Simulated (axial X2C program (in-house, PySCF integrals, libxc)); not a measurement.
**Working with the constants of RaSe**

A bond curve at the PBE0 level, with spin–orbit coupling, was computed with an axial X2C code built on PySCF integrals (basis Ra dyall-v2z [13s15p10d5f], Se dyall-v2z [7s8p5d] (cores contracted in-house)) for the state Ω = 0 (closed shell). Its fit gives Re = 2.7838 Å, ωe = 224.2 cm⁻¹, ωexe = 0.374 cm⁻¹ and αe = 7.947e-05 cm⁻¹; the masses are 226.0254 and 79.9165 u. Two-component means X2C with spin–orbit coupling and atomic mean-field Coulomb and Gaunt terms.

**Question.** Find the reduced mass, Be and the force constant.

**Answer.** From the PBE0 values: μ = 59.0411 u. Be = 16.8576/(μ Re²) = 0.03684 cm⁻¹. k = 5.8918×10⁻⁷ μ ωe² = 1.75 mdyn/Å.

**Question.** Give B0, the J = 1←0 line in GHz and the most populated J at 300 K (kT = 208.5 cm⁻¹).

**Answer.** B0 = Be − αe/2 = 0.0368 cm⁻¹; 2B0 = 2.207 GHz; J(max) ≈ √(kT/2B0) − 1/2 = 52.7, so J = 53.

**Question.** The dipole moment p changes by 4.95 D/Å at Re. What harmonic infrared intensity follows?

**Answer.** I = 42.256 × (dp/dR)²/μ = 18 km/mol.

**Question.** Where do the fundamental and the first overtone lie?

**Answer.** ν(1←0) = ωe − 2ωexe = 223.5 cm⁻¹; ν(2←0) = 2ωe − 6ωexe = 446.2 cm⁻¹.

**Question.** A Morse curve ties αe to the other constants (Pekeris). How well does that hold?

**Answer.** αe(Morse) = 6Be²/ωe × (√(ωexe/Be) − 1) = 7.942e-05 cm⁻¹; the PBE0 curve gives 7.947e-05 cm⁻¹, a ratio of 1.00.

Occupations by symmetry block were frozen at the best pattern of an incomplete PBE0 search.

Time and hardware: the calculation behind this (2 atoms in its input) took 11 s of wall time on one thread (processor not recorded).
